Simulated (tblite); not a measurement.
Compound: C3H10NOSi2 (doublet state).
Numbering: `[CH3:1][C@@H:2]1[CH:3][Si@H:4]([NH:5][SiH3:6])[O:7]1` (hydrogens: H8, H9, H10 on C1; H11 on C2; H12 on C3; H13 on Si4; H14 on N5; H15, H16, H17 on Si6)

The geometry is computed with GFN2-xTB (gas phase). This method treats the open shell by occupation alone, without spin polarisation.

(1) What internal coordinates does the optimisation give?

Answers

(1) 
```
                     bond  length (Å)   order
                    C1–C2       1.525  single
                    C2–C3       1.482  single
                   C3–Si4       1.858  single
                   Si4–N5       1.719  single
                   N5–Si6       1.729  single
                   Si4–O7       1.667  single
                    C2–O7       1.431  single
     C1–H8, C1–H9, C1–H10       1.087  single
                   C2–H11       1.100  single
                   C3–H12       1.073  single
                  Si4–H13       1.457  single
                   N5–H14       1.007  single
Si6–H15, Si6–H16, Si6–H17       1.464  single
```

Bonds in one row agree within 0.01 Å and their mean is given. Orders are formal, as drawn. A selection of angles:
```
      angle  degrees
   C2–C1–H8    109.4
   H8–C1–H9    109.0
   C1–C2–C3    115.6
   C1–C2–O7    111.3
  C1–C2–H11    109.0
   C3–C2–O7     99.1
  C3–C2–H11    112.9
  O7–C2–H11    108.4
  C2–C3–Si4     86.8
  C2–C3–H12    125.7
 Si4–C3–H12    147.3
  C3–Si4–N5    123.1
  C3–Si4–O7     77.8
 C3–Si4–H13    117.2
  N5–Si4–O7    112.3
 N5–Si4–H13    109.4
 O7–Si4–H13    113.0
 Si4–N5–Si6    127.0
 Si4–N5–H14    115.5
 Si6–N5–H14    117.0
 N5–Si6–H15    108.6
 N5–Si6–H16    105.6
H15–Si6–H16    111.9
H15–Si6–H17    109.4
  C2–O7–Si4     96.2
```

Dihedral angles: C1–C2–C3–Si4 -122° (anticlinal); C2–C3–Si4–N5 111° (anticlinal); C3–Si4–N5–Si6 101° (anticlinal); C3–Si4–O7–C2 -2° (synperiplanar); C1–C2–O7–Si4 125° (anticlinal).

N5 (nitrogen bonded to 2 Si and H) is planar (angles 127.0°, 117.0° and 115.5°, sum 359.5°, 0.06 Å off the plane of its three neighbours). C3 (carbon bonded to C, Si and H) is planar (angles 147.3°, 125.7° and 86.8°, sum 359.8°, 0.03 Å off the plane of its three neighbours). The 2 C–C bonds span 1.482 Å (C2–C3, drawn single) to 1.525 Å (C1–C2, drawn single), a spread of 0.043 Å. The 4-membered ring C2–C3–Si4–O7 has internal angles of 77.8° to 99.1°; it is almost planar, 0.02 Å rms from its mean plane, widest ring torsion 3°. O7 (oxygen bonded to C and Si) is bent (angle 96.2°). Si6 (silicon bonded to N and 3 H) is distorted tetrahedral (angles from 105.6° to 111.9°). Of the pairs four or more bonds apart, Si4···H8 is among the closest relative to their van der Waals radii: 3.45 Å, 105 % of the sum of Bondi's values.

Point group: C1 (no symmetry element, even within 0.4 Å). Its lowest GFN2-xTB frequency is 14 cm⁻¹, too small to tell a flat minimum from a shallow saddle.

One conformer stands for the species.

Wall times with 17 atoms in the input: GFN2-xTB harmonic vibrations run, 0.67 s; GFN2-xTB geometry optimisation, 1.9 s. They ran on one thread of Arm Neoverse V1. Each time covers all that its run computed. The hosts were shared with other jobs, which can slow a run.
